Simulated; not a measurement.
All-electron atom: the fluorine ion F4+ in 1s1.75 2s2 2p1 3p0.25 (fractional occupations, a model configuration).

All-electron calculation, non-relativistic Kohn-Sham, PBE, spin-polarised, spherical densities, point nucleus; open shells are filled with parallel spins first. Program: a radial shooting solver on a logarithmic mesh with Libxc functionals.

Energy parts (eV):
part                     energy
total                 -2320.808
kinetic                2317.671
electron-nucleus      -5059.082
Hartree                 610.526
exchange-correlation   -189.923

Orbitals (lengths in bohr, moments of r in powers of bohr; <r^-3> diverges for s and p1/2; r(max) is where P^2 peaks; r(90%) holds 90 % of the orbital's charge):
orbital  occ.  eigenvalue (eV)  r(max)  <r^-3>     <r^4>  r(90%)
1s up       1        -805.1605  0.1138       -  0.004324   0.311
1s down  0.75        -796.7589  0.1139       -  0.004354   0.312
2s up       1        -123.8873  0.6821       -     1.065    1.26
2s down     1        -119.9139  0.6883       -     1.119    1.28
2p up       1        -107.4066  0.5740   15.19    0.9048    1.21
2p down     0        -103.0506  0.5832   14.66    0.9727    1.23
3p up    0.25         -37.1939   2.016   2.984     47.26    3.26

The highest occupied level is 3p up at -37.194 eV. The configuration is held as typed, so some empty levels lie below it. Spin moment in Bohr magnetons: 1.5. Virial ratio -V/T = 2.00135. Summed over all electrons, <r^2> = 3.726 bohr^2, which gives a Langevin (diamagnetic) susceptibility term of -2.95 x 10^-6 cm^3/mol. The electron density at the nucleus is 415.9 e/bohr^3.

Timing: the run behind this took 0.05 s of wall time on one thread (processor not recorded).
